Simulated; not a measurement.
Hs+, configuration [Rn] 5f14 6d5 7s2.

All-electron calculation, Dirac Kohn-Sham, PBE, spin-unpolarised, spherical densities, finite nucleus; open shells fill j = l - 1/2 first; Fermi nuclear charge, rms radius 5.97 fm (estimated from 0.836 A^(1/3) + 0.57 fm). Program: a radial shooting solver on a logarithmic mesh with Libxc functionals.

Energy parts (eV):
part                       energy
total                 -1166308.23
kinetic                1601259.04
electron-nucleus      -3170232.38
Hartree                 420420.01
exchange-correlation    -17754.90

Orbitals (lengths in bohr, moments of r in powers of bohr):
orbital,occ.,eigenvalue (eV),<1/r>,<r^2>
1s1/2,2,-173481.8,169.8,0.0001601
2s1/2,2,-34631.03,44.90,0.002289
2p1/2,2,-33682.23,45.29,0.001497
2p3/2,4,-24850.32,27.52,0.002647
3s1/2,2,-9182.045,15.89,0.01503
3p1/2,2,-8723.313,15.89,0.01319
3p3/2,4,-6606.127,11.16,0.01917
3d3/2,4,-5886.291,11.06,0.01409
3d5/2,6,-5508.016,10.30,0.01562
4s1/2,2,-2567.541,6.783,0.06781
4p1/2,2,-2346.085,6.698,0.06608
4p3/2,4,-1752.025,5.086,0.09053
4d3/2,4,-1405.957,4.917,0.08657
4d5/2,6,-1306.343,4.647,0.09368
4f5/2,6,-851.1368,4.427,0.08149
4f7/2,8,-822.2986,4.326,0.08465
5s1/2,2,-642.2717,3.118,0.2669
5p1/2,2,-545.6453,3.013,0.2790
5p3/2,4,-381.0934,2.387,0.3808
5d3/2,4,-240.1111,2.177,0.4396
5d5/2,6,-216.3605,2.066,0.4777
6s1/2,2,-112.8303,1.346,1.180
6p1/2,2,-80.3500,1.229,1.388
5f5/2,6,-53.8827,1.648,0.7400
6p3/2,4,-49.8721,0.9581,2.082
5f7/2,8,-49.3953,1.604,0.7803
7s1/2,2,-15.4269,0.4851,7.736
6d3/2,4,-14.9715,0.6799,4.178
6d5/2,1,-12.8828,0.6292,4.851
7p1/2,0,-9.2683,0.3922,11.68
7p3/2,0,-6.5713,0.3083,18.23

The highest occupied level is 6d5/2 at -12.883 eV. The density falls to 0.001 e/bohr^3 at r = 4.31 bohr.

Run time: the calculation behind this needed 0.25 s of wall time on one thread (processor not recorded).
